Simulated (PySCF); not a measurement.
# Solvent effects on NMR parameters

Atoms are numbered as in `[CH3:1][CH:2]([CH3:3])[O:4][C:5]([CH3:6])([CH3:7])[B:8]([F:9])[F:10]`. Each H is labelled by its parent atom.

GIAO PBE0/pcSseg-1 in PySCF 2.14 on one PBE0-D3(BJ)/def2-SVP conformer, non-relativistic, equivalent nuclei averaged. Solvents enter as an IEF-PCM continuum (cyclohexane with ε = 2.0, chloroform with ε = 4.7) around the gas-phase geometry. Shifts are referred to TMS, BF3·OEt2, CFCl3 computed in the same medium.

In cyclohexane, δ in ppm: C2 67.0, C5 61.9, C1/C3 25.6, C6/C7 24.9, B8 28.0, F9/F10 -67.7, H(C2) 3.47, H(C6)/H(C7) 1.17, H(C1)/H(C3) 1.07. Dipole moment 1.27 D.

(1) How does each δ change in the more polar medium?

(2) Which nuclei move most (in ppm), and what does the model miss?

Answers

(1) 
```json
{"atoms": "C2", "environment": "sp3 CH bonded to O", "Δδ, chloroform": "+0.4"}
{"atoms": "C5", "environment": "fully substituted sp3 carbon bonded to B and O", "Δδ, chloroform": "+0.5"}
{"atoms": "C1/C3", "environment": "methyl carbon", "Δδ, chloroform": "+0.2"}
{"atoms": "C6/C7", "environment": "methyl carbon", "Δδ, chloroform": "+0.1"}
{"atoms": "B8", "environment": "boron bonded to C, 2 F", "Δδ, chloroform": "+0.2"}
{"atoms": "F9/F10", "environment": "fluorine bonded to B", "Δδ, chloroform": "-0.4"}
{"atoms": "H(C2)", "environment": "hydrogen on an sp3 CH bonded to O", "Δδ, chloroform": "+0.05"}
{"atoms": "H(C6)/H(C7)", "environment": "hydrogen on a methyl carbon", "Δδ, chloroform": "+0.02"}
{"atoms": "H(C1)/H(C3)", "environment": "hydrogen on a methyl carbon", "Δδ, chloroform": "0.00"}
```

Changes are relative to cyclohexane. The dipole moment becomes 1.37 D in chloroform.

(2) C5 (fully substituted sp3 carbon bonded to B and O, +0.5 ppm) in chloroform. A continuum only polarises the solute; specific hydrogen bonds, the anisotropy of aromatic solvents and changes of geometry or conformer are outside it.

Of two timed runs behind this (PBE0/pcSseg-1 NMR shielding; inputs of 23 atoms), the shorter took 50 s of wall time and the longer 51 s, on one thread of Arm Neoverse V1. The hosts were shared with other jobs.
